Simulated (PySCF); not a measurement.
# Finite-field polarisability of Ni²⁺ (nickel, charge +2)

[Ar] 3d8, high-spin 3F determinant. All numbers are calculated (PySCF 2.14, the spin-free X2C one-electron Hamiltonian (Gaussian nucleus), in aug-cc-pVDZ-DK (7s6p4d2f, 59 functions)). Frozen: [Ar]. Energy changes in a uniform field (μhartree):

```csv
axis,F (au),HF,MP2,CCSD,CCSD(T)
x,0.0087,-100.951,-115.055,-112.338,-113.841
x,0.0174,-403.896,-460.362,-449.484,-455.509
y,0.0087,-100.951,-115.055,-112.338,-113.841
y,0.0174,-403.896,-460.362,-449.484,-455.509
z,0.0087,-100.951,-115.055,-112.338,-113.841
z,0.0174,-403.896,-460.362,-449.484,-455.509
```

(1) Derive α along x at CCSD(T) from the two fields.

(2) And the mean polarisability at each level?

A double-zeta set is small for polarisabilities.

Answers

(1) With ΔE = −αF²/2 − γF⁴/24, α = −(16 ΔE(F) − ΔE(2F))/(6F²) = 3.008 bohr³.

(2) HF 2.667, MP2 3.040, CCSD 2.968, CCSD(T) 3.008 bohr³.
